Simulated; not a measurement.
All-electron atom: Sr4+ in [Ar] 3d10 4s2 4p2 4f2 (not the ground configuration).

Calculated with a radial shooting solver on a logarithmic mesh with Libxc functionals: scalar-relativistic Kohn-Sham, exchange-only PBE, spin-unpolarised, spherical densities, point nucleus.

Energy parts (eV):
| part | energy |
|---|---|
| total | -86255.688 |
| kinetic | 88504.463 |
| electron-nucleus | -205770.362 |
| Hartree | 33761.553 |
| exchange | -2751.342 |

Orbitals (lengths in bohr, moments of r in powers of bohr; r(max) is where P^2 peaks; r(90%) holds 90 % of the orbital's charge):
orbital  occ.  eigenvalue (eV)   r(max)   <1/r>  r(90%)      <r>
1s          2        -16004.86  0.02553   39.00  0.0701  0.03916
2s          2        -2222.355   0.1451   8.705   0.267   0.1725
2p          6        -1982.195   0.1160   8.499   0.245   0.1503
3s          2        -395.7838   0.4354   2.923   0.728   0.4911
3p          6        -318.1851   0.4301   2.770   0.754   0.4970
3d         10        -190.0256   0.3754   2.522   0.799   0.4941
4s          2         -93.7674    1.146   1.071    1.82    1.263
4p          2         -73.3626    1.244  0.9615    2.03    1.388
4f          2         -21.1436    2.354  0.4269    4.24    2.777

The highest occupied level is 4f at -21.144 eV. Summed over all electrons, <r^2> = 31.27 bohr^2, which gives a Langevin (diamagnetic) susceptibility term of -24.8 x 10^-6 cm^3/mol.

The calculation behind this took 0.12 s of wall time on one thread (processor not recorded).
